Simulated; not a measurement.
Th46+, configuration [Kr] 4d8. All-electron calculation, non-relativistic Kohn-Sham, LDA (Slater exchange, Perdew-Wang correlation), spin-unpolarised, spherical densities, point nucleus; relativity is left out, which matters for an element this heavy. Program: a radial shooting solver on a logarithmic mesh with Libxc functionals.

Radial electron density D(r) = 4 pi r^2 rho(r):

r (bohr)  D(r) (e/bohr)
0.001759          14.88
0.001999          18.41
0.00229           22.93
0.002603          28.00
0.002958          33.94
0.003362          40.78
0.003821          48.52
0.004343          57.09
0.004936          66.35
0.00561           76.03
0.006377          85.77
0.007247          95.07
0.008237          103.4
0.009362          110.0
0.01064           114.6
0.01209           116.7
0.01374           116.3
0.01562           114.0
0.01775           111.0
0.02018           108.6
0.02293           108.8
0.02607           112.9
0.02963           121.7
0.03394           135.1
0.03858           149.1
0.04384           160.7
0.04983           166.6
0.05664           164.9
0.06437           156.9
0.07316           147.0
0.08315           140.6
0.0945            141.5
0.1074            148.0
0.1221            153.3
0.1387            148.7
0.1577            130.2
0.1792            102.8
0.2037            77.83
0.2315            65.44
0.2631            66.19
0.2991            70.80
0.3399            68.26
0.3863            54.78
0.4391            35.41
0.503             17.18
0.5717            6.670
0.6498            1.952
0.7385           0.4182
0.8394          0.06333
0.954          0.006509
1.084         0.0004331

D(r) has 4 maxima, at r = 0.0126, 0.0515, 0.124, 0.309 bohr, and minima at 0.0215, 0.0872, 0.243 bohr, inside which lie 1.92, 11.57, 29.25 electrons.

The calculation behind this took 0.09 s of wall time on one thread (processor not recorded).
